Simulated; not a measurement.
Total energies of MoO2(OtBu)2 (C8H18MoO4) from the program at PBE0-D4/def2-SVP, gas phase (1 Eh = 27.2114 eV = 2625.5 kJ/mol). The reference geometry is relaxed at PBE-D4/def2-SVP.

```xyz
31

Mo    0.6534    0.2327    0.4373
O     2.3432    0.0696    0.2521
O     0.4109    1.1148    1.8798
O    -0.1623   -1.4415    0.5534
C    -0.2960   -2.5364    1.4937
C    -1.0778   -2.0295    2.7101
C    -1.0645   -3.6317    0.7468
C     1.1100   -3.0080    1.8845
H    -1.2015   -2.8384    3.4577
H    -0.5459   -1.1863    3.1946
H    -2.0837   -1.6775    2.4067
H    -2.0535   -3.2547    0.4200
H    -1.2225   -4.5105    1.4032
H    -0.5008   -3.9576   -0.1493
H     1.6668   -2.2018    2.4041
H     1.6856   -3.3024    0.9847
H     1.0526   -3.8805    2.5653
O    -0.0733    1.1438   -1.0192
C     0.0673    2.4047   -1.7189
C     1.5063    2.5102   -2.2366
C    -0.9406    2.3515   -2.8722
C    -0.2634    3.5355   -0.7379
H     1.6478    3.4542   -2.7995
H     2.2308    2.4938   -1.3976
H     1.7404    1.6622   -2.9104
H    -0.7137    1.5010   -3.5448
H    -0.9024    3.2881   -3.4633
H    -1.9691    2.2235   -2.4808
H     0.4392    3.5325    0.1197
H    -1.2917    3.4186   -0.3418
H    -0.1917    4.5202   -1.2414
```

| state | geometry | energy (Eh) |
| --- | --- | --- |
| charge 0 singlet | reference | -683.82070 |
| charge 1 doublet | reference | -683.45363 |
| charge 1 doublet | relaxed at PBE-D4/def2-SVP | -683.46505 |
| charge -1 doublet | reference | -683.82854 |
| charge -1 doublet | relaxed at PBE-D4/def2-SVP | -683.85792 |
| free Mo atom (septet) | – | -68.08226 |
| free O atom (triplet) | – | -74.92490 |
| free C atom (triplet) | – | -37.76066 |
| free H atom (doublet) | – | -0.50029 |

In the def2 sets Mo takes a core potential; there is no spin–orbit coupling.

(1) Work out the vertical ionisation energy to the doublet.

(2) Work out the vertical electron affinity, to the doublet.

(3) Give the fundamental gap IE − EA, the Mulliken electronegativity (IE + EA)/2 and the hardness (IE − EA)/2.

(4) How much does the charge 1 doublet relax, and what is the adiabatic ionisation energy?

(5) How much does the charge -1 doublet relax, and what is the adiabatic electron affinity?

(6) What is the binding energy per atom against free atoms?

(1) E(charge 1 doublet) − E(charge 0 singlet) = -683.45363 − (-683.82070) = 0.36707 Eh = 9.99 eV. For comparison, −ε of the highest occupied level is 8.36 eV at this level, 1.63 eV less.

(2) E(charge 0 singlet) − E(charge -1 doublet) = -683.82070 − (-683.82854) = 0.00784 Eh = 0.21 eV. The basis lacks diffuse functions, which makes affinities too small.

(3) From the values in Eh: IE − EA = 0.36707 − 0.00784 = 0.35923 Eh = 9.78 eV; (IE + EA)/2 = 5.10 eV; (IE − EA)/2 = 4.89 eV. The HOMO–LUMO gap of the same run is 6.44 eV, 3.34 eV smaller than the fundamental gap.

(4) Relaxation: -683.45363 − (-683.46505) = 0.01142 Eh = 0.31 eV. Adiabatic ionisation energy: 0.35565 Eh = 9.68 eV, without zero-point energy. 

(5) Relaxation: -683.82854 − (-683.85792) = 0.02938 Eh = 0.80 eV. Adiabatic electron affinity: 0.03722 Eh = 1.01 eV, without zero-point energy. 

(6) Atoms: 1 × (-68.08226) + 4 × (-74.92490) + 8 × (-37.76066) + 18 × (-0.50029) = -678.87236 Eh. Binding: -678.87236 − (-683.82070) = 4.94834 Eh = 134.65 eV, or 4.34 eV for each of 31 atoms (no zero-point energy, no counterpoise term).

At PBE0-D4/def2-SVP the highest occupied level of the charge -1 doublet lies above zero (up to 1.61 eV). Energy differences disagree on whether the electron is bound (positive means bound): 0.21 eV (vertical, to the charge 0 singlet, at PBE0-D4/def2-SVP), but -0.27 eV at PBE-D4/def2-SVP.

Timing: 5 timed runs behind this (PBE0-D4/def2-SVP single point; inputs of 31 atoms) took 16 to 59 s of wall time each (median 27 s), on 4 threads of Arm Neoverse V1. Launch command: `dft run in.yaml --threads 4 --pin off --events-out ev --progress --plain --max-ram 6963MiB`. The hosts were shared, and the program was a development build.
